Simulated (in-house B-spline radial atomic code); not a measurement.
Inner levels of protactinium as electrons are removed. A shift is the extra binding of the orbital against the neutral atom ([Rn] 5f2 6d1 7s2). The density at the nucleus is averaged over the nuclear charge. Computed with a B-spline radial code for spherical atoms: Dirac-Hartree-Fock, average of the configuration, finite nuclei.

| ion | configuration | shift of 4f7/2 (eV) | shift of 2s1/2 (eV) | shift of 3d3/2 (eV) | radius of 4f7/2 (bohr) | radius of 2s1/2 (bohr) | radius of 3d3/2 (bohr) | Σ<r²> (bohr²) | change of density at nucleus (bohr⁻³) |
| --- | --- | --- | --- | --- | --- | --- | --- | --- | --- |
| Pa | [Rn] 5f2 6d1 7s2 | 0 | 0 | 0 | 0.36432 | 0.057477 | 0.13715 | 111.51 | - |
| Pa+ | [Rn] 5f2 7s2 | 7.2412 | 7.2794 | 7.2519 | 0.36432 | 0.057477 | 0.13715 | 88.177 | 89.27 |
| Pa2+ | [Rn] 5f2 6d1 | 12.58 | 12.581 | 12.581 | 0.36432 | 0.057477 | 0.13715 | 62.842 | -216.11 |
| Pa3+ | [Rn] 5f2 | 21.99 | 22.057 | 22.018 | 0.3643 | 0.057477 | 0.13715 | 52.382 | -185.65 |
| Pa4+ | [Rn] 5f1 | 38.079 | 37.96 | 38.192 | 0.36428 | 0.057478 | 0.13715 | 47.646 | -58.44 |
| Pa5+ | [Xe] 4f14 5d10 6s2 6p6 | 55.904 | 55.622 | 56.174 | 0.36421 | 0.057478 | 0.13715 | 43.786 | 93.88 |
| Pa6+ | [Xe] 4f14 5d10 6s2 6p5 | 71.368 | 71.346 | 71.781 | 0.36414 | 0.057478 | 0.13715 | 39.643 | 176.96 |
| Pa7+ | [Xe] 4f14 5d10 6s2 6p4 | 87.46 | 87.746 | 88.045 | 0.36406 | 0.057478 | 0.13715 | 35.823 | 263.84 |
| Pa8+ | [Xe] 4f14 5d10 6s2 6p3 | 104.15 | 104.8 | 104.94 | 0.36396 | 0.057477 | 0.13715 | 32.279 | 354.61 |
| Pa9+ | [Xe] 4f14 5d10 6s2 6p2 | 121.43 | 122.48 | 122.44 | 0.36385 | 0.057477 | 0.13714 | 28.974 | 449.02 |
| Pa10+ | [Xe] 4f14 5d10 6s2 6p1 | 139.26 | 140.78 | 140.54 | 0.36373 | 0.057477 | 0.13714 | 25.877 | 546.64 |
| Pa11+ | [Xe] 4f14 5d10 6s2 | 157.63 | 159.67 | 159.21 | 0.36359 | 0.057476 | 0.13714 | 22.967 | 647.31 |
| Pa12+ | [Xe] 4f14 5d10 6s1 | 178.21 | 180.69 | 180.11 | 0.36342 | 0.057476 | 0.13713 | 20.706 | -737.01 |
| Pa13+ | [Xe] 4f14 5d10 | 199.3 | 202.27 | 201.57 | 0.36324 | 0.057477 | 0.13713 | 18.557 | -2226.35 |

Cost: 14 timed runs behind this took 1.3 to 2.6 s of wall time each (median 1.9 s), on one thread (processor not recorded).
